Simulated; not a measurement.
The gradient vanishes at this geometry of C2H8OSi (point group C1).

```xyz
12

C      1.0274     0.8160    -0.1762
C     -0.0566    -0.0687    -0.7952
Si    -1.4041    -0.5788     0.4401
O      1.5457     0.2904     1.0510
H      1.8456     0.9959    -0.8995
H      0.6066     1.7966     0.0919
H     -0.5327     0.4630    -1.6366
H      0.3899    -0.9815    -1.2278
H     -0.9277    -1.6260     1.3941
H     -1.8754     0.6119     1.2141
H     -2.5684    -1.1456    -0.3135
H      1.9496    -0.5733     0.8574
```
Charge 0, spin multiplicity 1.

Problem. Minimum or saddle, according to PBE/def2-TZVP, restricted?

Solution. Minimum. Harmonic wavenumbers (cm⁻¹): 91, 157, 199, 307, 422, 507 (the lowest ones). Another start of this set ends 52.4 kcal/mol lower at this level (C[SiH](C)O; Cs).
